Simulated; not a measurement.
All-electron atom: N4+ in 1s1 2s2 (not the ground configuration). Method: non-relativistic Kohn-Sham, AM05, spin-polarised, spherical densities, point nucleus; open shells are filled with parallel spins first; computed with a radial shooting solver on a logarithmic mesh with Libxc functionals.

Local quantities along the radius. ELF = 1/(1 + alpha^2) is the electron localisation function; alpha = (tau - tau_W)/tau_unif compares the Pauli kinetic energy density with that of the uniform gas (summed over spins).

```
   r/bohr * ELF (the largest magnitude, 1, reaches the edge; | marks zero)
  0.01289 |                                                      *
  0.01419 |                                                      *
  0.01575 |                                                      *
  0.01733 |                                                      *
  0.01908 |                                                      *
    0.021 |                                                      *
  0.02312 |                                                      *
  0.02545 |                                                      *
  0.02824 |                                                      *
  0.03108 |                                                      *
  0.03421 |                                                      *
  0.03766 |                                                      *
  0.04146 |                                                      *
    0.046 |                                                      *
  0.05063 |                                                      *
  0.05574 |                                                      *
  0.06135 |                                                      *
  0.06753 |                                                      *
  0.07494 |                                                      *
  0.08249 |                                                      *
   0.0908 |                                                      *
  0.09995 |                                                      *
     0.11 |                                                      *
   0.1221 |                                                      *
   0.1344 |                                                      *
   0.1479 |                                                      *
   0.1628 |                                                      *
   0.1792 |                                                      *
   0.1973 |                                                      *
   0.2189 |                                                      *
    0.241 |                                                     *
   0.2652 |                                                  *
    0.292 |                                         *
   0.3214 |                        *
   0.3566 |         *
   0.3925 |   *
   0.4321 | *
   0.4756 |  *
   0.5236 |      *
   0.5809 |                    *
   0.6395 |                                        *
   0.7039 |                                                   *
   0.7748 |                                                     *
   0.8529 |                                                      *
   0.9464 |                                                      *
    1.042 |                                                      *
    1.147 |                                                      *
    1.262 |                                                      *
    1.389 |                                                      *
    1.529 |                                                      *
    1.697 |                                                      *
    1.868 |                                                      *
    2.056 |                                                      *
    2.263 |                                                      *
    2.491 |                                                      *
    2.765 |                                                      *
    3.043 |                                                      *
     3.35 |                                                      *
```

On this mesh the ELF has minima near r = 0.43 bohr, which separate the shells.

Self-consistent cycle (total energy in hartree, residual of the potential): 1: -32.985485, 8e-01; 2: -32.996911, 6e-01; 3: -33.007551, 2e-02; 4: -33.007563, 6e-03; 5: -33.007565, 3e-04; 6: -33.007565, 1e-05; 7: -33.007565, 4e-06; 8: -33.007565, 2e-07; 9: -33.007565, 1e-07; 10: -33.007565, 5e-08; 11: -33.007565, 2e-09.

The calculation behind this took 0.06 s of wall time on one thread (processor not recorded).
